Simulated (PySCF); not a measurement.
A GIAO shielding run with PySCF 2.14 (density fitting, non-relativistic, gas phase) on SMILES CC1=C[Si@H](CC#N)C=C[SiH2]1, C7H11NSi2:

```
$ OMP_NUM_THREADS=1 python probes_run.py task.json out

{"job": {"kind": "nmr", "xc": "PBE0", "basis": "pcSseg-1"}, "charge": 0, "multiplicity": 1}
C     -2.158580     1.621112     1.209507
C     -1.279661     0.618046     0.527067
C     -0.102780     0.261711     1.048268
Si     1.092271    -0.969051     0.296526
C      2.713369    -0.036465    -0.190639
C      3.366134     0.444598     0.980366
N      3.862279     0.815892     1.943328
C      0.392142    -1.708462    -1.285226
C     -0.784047    -1.367071    -1.805555
Si    -1.953734    -0.078578    -1.095862
H     -3.130529     1.178851     1.425029
H     -2.329156     2.475584     0.555280
H     -1.718565     1.974175     2.140791
H      0.206239     0.718927     1.985584
H      1.449183    -2.038870     1.244048
H      2.484248     0.809733    -0.840034
H      3.389894    -0.705405    -0.723225
H      0.985243    -2.470016    -1.783585
H     -1.116580    -1.856166    -2.716088
H     -2.107451     1.021141    -2.064021
H     -3.268840    -0.692744    -0.852029
```

Hardware: 1 thread of an Arm Neoverse V1, shared host. The job also computes population analyses, field gradients, ring-centre shieldings.

Question: How large is the calculation?

Answer: 88 electrons, 239 basis functions and 1277 auxiliary functions.

Question: How long does it take, and how much memory does it need?

Answer: 61 s of wall time, with 14 SCF cycles and 5 response iterations; peak memory 1.1 GiB. Times on a shared host scatter by some tens of per cent.
